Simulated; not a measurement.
Reactions of C8H4Si, SMILES `C#C[Si](C#C)(C#C)C#C`.

Program: an electronic-structure code. Geometries: PBE0-D4/def2-TZVP. ΔE: electronic, gas phase. CBS: MP2 limit from def2 TZ/QZ plus the TZ coupled-cluster correction, frozen cores. This one scheme is used for every species, atoms too. Functionals use def2-TZVPP. Open shells (•) are unrestricted, without spin–orbit coupling. Spin–orbit coupling would lower the free atoms: a little for C, Si. Scalar relativity is left out up to krypton. Each species was taken in one conformer, which may not be the lowest. Close contacts that the SMILES don't draw, and that count in the energies: S···Al 2.53 Å in `F[SiH]([AlH2])S`.

```
                                                                               reaction  PBE-D4 (eV)  HF/CBS(def2) (eV)  ωB97M-V (eV)  CCSD(T)/CBS(def2) (eV)
                         `C#C[Si](C#C)(C#C)C#C` + `C=O` → `C#CC=O` + `C#C[SiH](C#C)C#C`         0.31               0.46          0.45                    0.49
                           `C#C[Si](C#C)(C#C)C#C` + H₂ → `C#C[SiH](C#C)C#C` + acetylene         0.21              -0.06          0.15                    0.18
              `C#C[Si](C#C)(C#C)C#C` + `[F][ZnH]` → `C#[C][Zn][F]` + `C#C[SiH](C#C)C#C`         0.04              -0.10          0.00                   -0.01
`C#C[Si](C#C)(C#C)C#C` + `F[SiH]([AlH2])S` → `C#C[Si](F)([AlH2])S` + `C#C[SiH](C#C)C#C`         0.07              -0.27          0.03                   -0.03
        `C#C[Si](C#C)(C#C)C#C` + `[NH2][AlH2]` → `C#[C][AlH][NH2]` + `C#C[SiH](C#C)C#C`        -0.28              -0.39         -0.32                   -0.32
                                             `C#C[Si](C#C)(C#C)C#C` → 8 C• + 4 H• + Si•        68.31              47.46         65.94                   65.75
```

Largest T1 diagnostic: 0.018, for `[F][ZnH]`.

Wall times of runs on species here (2 to 13 atoms): PBE-D4/def2-TZVPP single point (12 runs), 0.1 to 2.8 s each on 2 to 4 threads, plus one NVIDIA H100 GPU for one of the runs; PBE0-D4/def2-TZVP vibrational analysis (12 runs), 0.15 s to 3.9 min each on 2 to 4 threads, plus one NVIDIA H100 GPU for one of the runs. They ran on various AMD EPYC, Arm Neoverse and Intel Xeon processors (where recorded). Some hosts and some GPUs were shared, and the program was a development build.
